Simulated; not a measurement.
Question: The table gives one normalised radial function P(r) = r R(r) of Rg in [Rn] 5f14 6d10 7s1 (r in bohr). Calculated with a radial shooting solver on a logarithmic mesh with Libxc functionals: scalar-relativistic Kohn-Sham, PBE, spin-polarised, spherical densities, finite nucleus; open shells are filled with parallel spins first (spin-orbit coupling, left out, can overturn this in heavy ions); Fermi nuclear charge, rms radius 6.05 fm (estimated from 0.836 A^(1/3) + 0.57 fm); hard spherical wall at 1.5 bohr.

| r | P |
|---|---|
| 0.0007567 | 0.0000 |
| 0.0009775 | 0.0000 |
| 0.001273 | 0.0000 |
| 0.001644 | 0.0000 |
| 0.002124 | 0.0000 |
| 0.002743 | 0.0000 |
| 0.003544 | 0.0000 |
| 0.004578 | 0.0000 |
| 0.005961 | 0.0001 |
| 0.0077 | 0.0002 |
| 0.009947 | 0.0006 |
| 0.01285 | 0.0014 |
| 0.0166 | 0.0034 |
| 0.02144 | 0.0080 |
| 0.02792 | 0.0187 |
| 0.03606 | 0.0411 |
| 0.04658 | 0.0858 |
| 0.06017 | 0.1672 |
| 0.07773 | 0.2992 |
| 0.1004 | 0.4794 |
| 0.1297 | 0.6635 |
| 0.1689 | 0.7454 |
| 0.2182 | 0.5752 |
| 0.2818 | 0.0853 |
| 0.364 | -0.5864 |
| 0.4702 | -1.0562 |
| 0.6074 | -0.8871 |
| 0.7909 | 0.0678 |
| 1.022 | 1.1631 |
| 1.32 | 0.9476 |

Which n and l does it have? It may be an empty orbital.

Answer: n = 6, l = 3: the number of nodes gives n - l - 1 = 2, the rise at small r (about r^(l+1), flatter next to the nucleus through relativity) gives l, and the extent must fit the shell. The curve is that of 6f down; the table hardly tells the two spins apart. 6f down (empty): eigenvalue 331.60 eV, 2 radial nodes at r = 0.292, 0.779 bohr, <r> = 0.896 bohr, 90 % of the charge inside 1.28 bohr.

The calculation behind this took 0.31 s of wall time on one thread (processor not recorded).
